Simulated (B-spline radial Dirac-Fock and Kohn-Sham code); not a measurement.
## Relativistic shifts of the levels of Rn⁷²⁺

System: radon as Rn⁷²⁺ in the configuration [Ne] 3s2 3p2.

Both columns are ΔSCF binding energies of the configuration average from a B-spline atomic structure program: non-relativistic Hartree-Fock with a point nucleus, and Dirac-Fock with a finite nucleus and the Coulomb interaction alone, averaged over the two j levels with weights 2j+1.

| shell | Hartree-Fock (eV) | Dirac-Fock (eV) | shift (eV) | shift (%) |
| --- | --- | --- | --- | --- |
| 1s | 94237.6 | 105636.6 | +11399.00 | +12.10 |
| 2s | 21168.1 | 24455.0 | +3286.95 | +15.53 |
| 2p | 20687.0 | 21920.6 | +1233.58 | +5.96 |
| 3s | 8821.9 | 9853.0 | +1031.14 | +11.69 |
| 3p | 8662.9 | 9134.0 | +471.13 | +5.44 |

Relativity binds 1s, 2s, 2p, 3s, 3p more strongly, among those listed most of all 2s in relative terms.

Values without a named source are computed, but for edge energies of neutral atoms, which are taken from tables.
